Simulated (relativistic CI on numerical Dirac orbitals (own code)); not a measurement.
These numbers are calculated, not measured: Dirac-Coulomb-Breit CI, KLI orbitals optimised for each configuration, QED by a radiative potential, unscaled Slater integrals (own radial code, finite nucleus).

Configuration list (outside the closed core [Ne]): 3s2.3p6, 3s2.3p5.3d, 3s.3p6.3d, 3s2.3p5.4s, 3s2.3p5.4p, 3s2.3p5.4d, 3s2.3p5.4f, 3s.3p6.4s, 3p6.3d.4p, 3s.3p6.4p, 3s.3p6.4d, 3s.3p6.4f, 3s2.3p5.5s, 3s2.3p5.5p, 3s2.3p5.5d, 3s2.3p5.5f, 3s2.3p5.5g, 3s.3p6.5s, 3s.3p6.5p, 3s2.3p5.6s, 3s.3p6.5d, 3p6.3d2, 3p5.3d3, 3p5.3d2.4s, 3p5.3d2.4p, 3p5.3d2.4d, 3p5.3d2.4f, 3p6.3d.4s, 3p5.3d.4s2, 3p5.3d.4s.4p, 3p5.3d.4s.4d, 3p5.3d.4s.4f, 3p6.4s2, 3p5.4s2.4p, 3p5.4s2.4d, 3p5.4s2.4f. Double excitations out of closed p, d and f shells are left out; levels of such configurations are missing from the list, as are those of other unlisted configurations, and high levels can miss mixing partners. These lack a partner that the ground configuration has and come out too high: 3s2.3p5.5s, 3s2.3p5.5p, 3s2.3p5.5d, 3s2.3p5.5f, 3s2.3p5.5g.

At this charge energies of transitions that change n are usually good to better than 1 %, and those within a shell (Δn = 0) to a few per cent.

Outline of the computed level scheme of At LXVIII. Lowest level of each configuration: 3s2.3p6 1S_0 at 0.00 eV; 3s2.3p5.3d 3P°_0 at 284.55 eV; 3s.3p6.3d 3D_1 at 1252.03 eV; 3p6.3d2 3F_2 at 2523.80 eV; 3p5.3d3 3D°_2 at 2813.22 eV.

Some strong electric-dipole decays among the lowest 45 levels: 3s2.3p5.3d 3D°_1 → 3s2.3p6 1S_0 (1.1e+13 s⁻¹); 3s.3p6.3d 3D_2 → 3s2.3p5.3d 3F°_3 (1.1e+13 s⁻¹); 3s.3p6.3d 3D_3 → 3s2.3p5.3d 3F°_4 (9.7e+12 s⁻¹); 3s.3p6.3d 3D_1 → 3s2.3p5.3d 3D°_2 (6.1e+12 s⁻¹); 3s.3p6.3d 3D_1 → 3s2.3p5.3d 3P°_1 (6.0e+12 s⁻¹); 3s.3p6.3d 1D_2 → 3s2.3p5.3d 1D°_2 (5.9e+12 s⁻¹); 3s.3p6.3d 3D_3 → 3s2.3p5.3d 3D°_3 (3.9e+12 s⁻¹); 3s.3p6.3d 3D_2 → 3s2.3p5.3d 3D°_2 (3.7e+12 s⁻¹).

LS names give the leading component of a level, which can be under half, so a name can repeat, a term be missing and a line seem to break the LS rules.

Run time: the run behind this took 3.4 s (wall time) on one thread of Arm Neoverse V2. The host was shared with other jobs.
